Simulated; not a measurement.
Task: The mean radii <r> (bohr) of the occupied orbitals of an atom or ion are listed with their occupations. Calculated with a radial shooting solver on a logarithmic mesh with Libxc functionals: Dirac Kohn-Sham, BLYP, spin-unpolarised, spherical densities, finite nucleus; Fermi nuclear charge, rms radius of each element as measured or else 0.836 A^(1/3) + 0.57 fm.

orbital  occ.       <r>
1s1/2       2  0.009997
2s1/2       2   0.04099
2p1/2       2   0.03187
2p3/2       4   0.04508
3s1/2       2    0.1085
3p1/2       2    0.1003
3p3/2       4    0.1239
3d3/2       4    0.1056
3d5/2       6    0.1120
4s1/2       2    0.2330
4p1/2       2    0.2284
4p3/2       4    0.2715
4d3/2       4    0.2630
4d5/2       6    0.2746
4f5/2       6    0.2540
4f7/2       8    0.2593
5s1/2       2    0.4621
5p1/2       2    0.4698
5p3/2       4    0.5552
5d3/2       4    0.5888
5d5/2       6    0.6147
6s1/2       2    0.9543
6p1/2       2     1.023
5f5/2       6    0.7234
5f7/2       8    0.7413
6p3/2       4     1.266
7s1/2       1     2.591
6d3/2       4     1.764
6d5/2       6     1.953

Name the element and its charge. Open shells, if any, fill j = l - 1/2 first.

Result: Z = 111, roentgenium, charge 0: Rg in [Rn] 5f14 6d10 7s1. The 1s radius gives Z: for a bare nucleus <r> = (2 gamma + 1)/(2Z) with gamma = sqrt(1 - (Z/c)^2), 0.009788 bohr for Z = 111, and screening makes it slightly larger (0.009997 here). The occupations add up to 111, and the charge is Z minus that.

Run time: the calculation behind this took 0.28 s on one thread of Arm Neoverse N1. The host was shared, so the time is rough.
